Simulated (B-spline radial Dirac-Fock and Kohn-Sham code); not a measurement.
# Ac⁺: eigenvalues, ΔSCF and the reference

System: the Ac⁺ ion, [Rn] 7s1 7p1 (an excited configuration).

The density-functional columns are spherical, spin-unpolarised Dirac-Kohn-Sham results without Breit or QED terms: −ε is minus the orbital energy of the initial state and ΔSCF the difference of two total energies. The reference in the last column comes from multi-electron Dirac-Fock with separately optimised hole states, Breit and Lamb-shift corrections added in first order. All numbers are from a radial finite-basis atomic code, in eV; a selection of levels is shown. For the 1s level of heavy atoms much of the gap between ΔSCF and the reference is the Breit and QED part, -655.2 eV here; for other levels the error of the functional can be larger.

```csv
level,PBE −ε,PBE ΔSCF,Dirac-Fock
K,106765.3,107498.2,106768.1
L1,19697.4,19836.9,19868.8
L2,18988.5,19171.1,19098.5
L3,15739.1,15883.6,15886.8
M1,4917.3,4960.1,5025.8
M2,4591.9,4638.4,4679.2
M3,3849.9,3890.3,3939.1
M4,3322.6,3371.3,3388.1
M5,3169.5,3216.1,3237.7
N1,1227.7,1247.6,1292.6
N2,1082.0,1101.9,1137.7
N3,892.0,910.2,946.4
N4,656.5,674.8,697.3
N5,621.3,639.2,661.8
N6,312.7,331.1,333.1
N7,303.9,322.0,324.5
O1,269.6,280.1,295.1
O2,214.7,224.8,234.6
O3,172.1,181.4,192.2
O4,91.76,100.2,100.7
O5,85.58,93.84,94.49
P2,33.25,38.42,37.78
P3,26.38,31.08,30.51
Q1,9.92,12.57,11.77
"Q2,3",6.22,8.25,7.74
```

Values without a named source are computed, but for edge energies of neutral atoms, which are taken from tables.
